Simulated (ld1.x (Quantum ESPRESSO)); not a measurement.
Configuration tests for hydrogen (H) (PAW)

ld1.x (Quantum ESPRESSO) 7.5 input, shortened:

```
&input
   title='H', zed=1., rel=1, dft='PZ', iswitch=3,
   config='1s1 2p-2'
 /
 &inputp
   pseudotype=3, lpaw=.true., tm=.true., lloc=-2, rcloc=1.35,
   nlcc=.false.,
   which_augfun='BESSEL', rmatch_augfun=1.00
 /
3
1S  1  0   1.00   0.00  1.10  1.40  0.0
1S  1  0   0.00   0.75  1.10  1.40  0.0
2P  2  1  -2.00   0.05  1.10  1.45  0.0
 &test
   configts(1)='1s1'
 /
```

Energies are relative to the spin-unpolarised reference configuration 1s1; without spin polarisation the order of configurations can differ from experiment. Spin-polarised rows fill each open shell by Hund’s rule, majority spin first.

```csv
valence configuration,charge,ΔE all-electron (eV),error AE − PS (meV)
1s0.5,+0.5,4.645,0.0
1s1 (spin-polarised),0,-0.897,-0.1
1s0.5 (spin-polarised),+0.5,4.258,-0.1
```

Timing: the calculation behind this took 0.62 s (wall time) on one thread (processor not recorded).
